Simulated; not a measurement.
The inner images of a band of CH₅BF₂OS (11 atoms, charge 0, multiplicity 1) are given out of order.

Theory: RKS PBE/def2-SVP.

Image 0:

```xyz
11
Properties=species:S:1:pos:R:3
B 0.217 -1.029 0.578
S 1.973 -0.799 1.291
F 0.201 -1.698 -0.613
F -0.787 -1.323 1.442
H 0.789 0.969 0.128
O -0.132 0.612 0.111
C -0.810 0.868 -1.138
H 1.542 -0.390 2.515
H -1.824 0.444 -1.038
H -0.288 0.383 -1.986
H -0.882 1.962 -1.289
```

Image 6:

```xyz
11
Properties=species:S:1:pos:R:3
B -0.699 -0.867 0.516
S 2.446 -0.180 0.881
F -0.579 -1.889 -0.341
F -0.702 -1.140 1.826
H 1.882 1.024 1.175
O -0.909 0.408 0.117
C -0.834 0.769 -1.256
H 1.829 -0.759 1.947
H -1.217 -0.035 -1.920
H 0.220 0.983 -1.537
H -1.438 1.685 -1.408
```

**Question.** Put them in order from the first end to the last, with their energies above the first end.
A.
```xyz
11
Properties=species:S:1:pos:R:3
B 0.090 -1.023 0.547
S 1.961 -0.623 1.130
F 0.053 -1.748 -0.608
F -0.763 -1.405 1.528
H 0.797 0.723 0.340
O -0.223 0.528 0.163
C -0.766 0.870 -1.131
H 1.608 -0.203 2.378
H -1.786 0.448 -1.200
H -0.148 0.461 -1.953
H -0.824 1.972 -1.194
```
B.
```xyz
11
Properties=species:S:1:pos:R:3
B -0.023 -0.965 0.487
S 1.967 -0.507 1.115
F 0.036 -1.761 -0.611
F -0.767 -1.402 1.530
H 1.001 0.594 0.481
O -0.261 0.495 0.149
C -0.779 0.854 -1.137
H 1.603 -0.178 2.387
H -1.809 0.456 -1.246
H -0.152 0.455 -1.962
H -0.815 1.958 -1.194
```
C.
```xyz
11
Properties=species:S:1:pos:R:3
B -0.436 -0.971 0.393
S 2.338 -0.224 1.182
F -0.157 -1.847 -0.580
F -0.630 -1.419 1.635
H 1.449 0.696 0.708
O -0.686 0.344 0.134
C -0.855 0.808 -1.201
H 1.713 -0.220 2.391
H -1.867 0.538 -1.565
H -0.102 0.383 -1.897
H -0.767 1.912 -1.200
```
D.
```xyz
11
Properties=species:S:1:pos:R:3
B 0.170 -1.044 0.586
S 1.974 -0.756 1.189
F 0.100 -1.722 -0.596
F -0.759 -1.366 1.520
H 0.719 0.919 0.238
O -0.213 0.584 0.152
C -0.781 0.874 -1.143
H 1.612 -0.324 2.429
H -1.788 0.421 -1.163
H -0.167 0.442 -1.958
H -0.868 1.971 -1.253
```
E.
```xyz
11
Properties=species:S:1:pos:R:3
B -0.620 -0.947 0.449
S 2.441 -0.086 1.019
F -0.409 -1.899 -0.467
F -0.654 -1.303 1.738
H 1.704 1.058 1.067
O -0.886 0.339 0.120
C -0.850 0.757 -1.240
H 1.806 -0.568 2.123
H -1.666 0.289 -1.830
H 0.120 0.504 -1.718
H -0.985 1.855 -1.261
```

**Answer.** D (+0.8 kJ/mol), A (+13.0 kJ/mol), B (+36.3 kJ/mol), C (-29.7 kJ/mol), E (-38.0 kJ/mol).

The run took 110 s on 2 threads of Intel(R) Xeon(R) 6975P-C (Granite Rapids), with other jobs on the host, peak memory 0.18 GiB.
